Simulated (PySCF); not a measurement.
# Inner-shell spinors of the heavy atoms in `[NH3+][InH2-][F]`, FH5InN

Geometry:
```tsv
atom	x (Å)	y (Å)	z (Å)
N1	1.112	0.102	0.041
In2	-1.172	-0.460	-0.075
F3	-1.173	1.555	0.047
H4	1.667	-0.156	0.855
H5	1.684	-0.013	-0.795
H6	0.836	1.089	0.119
H7	-1.507	-1.164	1.462
H8	-1.391	-0.972	-1.706
```

[PySCF 2.14 with density-fitted X2C routines: core levels; PBE0/pcJ-1 (dyall-v2z on In), gas phase, Gaussian nuclear model, PBE0-D3(BJ)/def2-SVP geometry]

Spinor energies are not binding energies: they lack relaxation and carry the functional's self-interaction error, while the splittings of deep shells compare well with spectra.

Task: List the spinor energies −ε of In2 between 25 eV and 9 keV with their spin–orbit splittings (two-component X2C with spin–orbit coupling (screened-nuclear two-electron part)).

Result: 
```json
{"shell": "2s", "−ε (eV)": "4184.6", "splitting (eV)": ""}
{"shell": "2p1/2", "−ε (eV)": "3899.2", "splitting (eV)": "210.49"}
{"shell": "2p3/2", "−ε (eV)": "3688.7", "splitting (eV)": ""}
{"shell": "3s", "−ε (eV)": "803.8", "splitting (eV)": ""}
{"shell": "3p1/2", "−ε (eV)": "688.5", "splitting (eV)": "38.46"}
{"shell": "3p3/2", "−ε (eV)": "650.0", "splitting (eV)": ""}
{"shell": "3d3/2", "−ε (eV)": "446.5", "splitting (eV)": "7.75"}
{"shell": "3d5/2", "−ε (eV)": "438.8", "splitting (eV)": ""}
{"shell": "4s", "−ε (eV)": "125.66", "splitting (eV)": ""}
{"shell": "4p1/2", "−ε (eV)": "87.47", "splitting (eV)": "6.74"}
{"shell": "4p3/2", "−ε (eV)": "80.73", "splitting (eV)": ""}
```

Task: What binding energies does ΔSCF with one localised hole give?

Result: 
```json
{"atom": "In2", "line": "3d5/2", "binding energy (eV)": "449.19", "−ε less binding energy (eV)": "-10.40", "partner line (eV)": "3d3/2 456.95"}
```

−ε falls short of the binding energy where the functional's self-interaction lifts the orbital by more than relaxation lowers the ion. The partner line adds the orbital splitting. Absolute values are off by a few eV, shifts between compounds are better.

Timing: the PySCF run behind this (8 atoms in its input) needed 47 s of wall time on one thread of Intel Xeon Platinum 8488C, with a peak memory of 1 GiB. The host was shared with other jobs, which can slow a run.
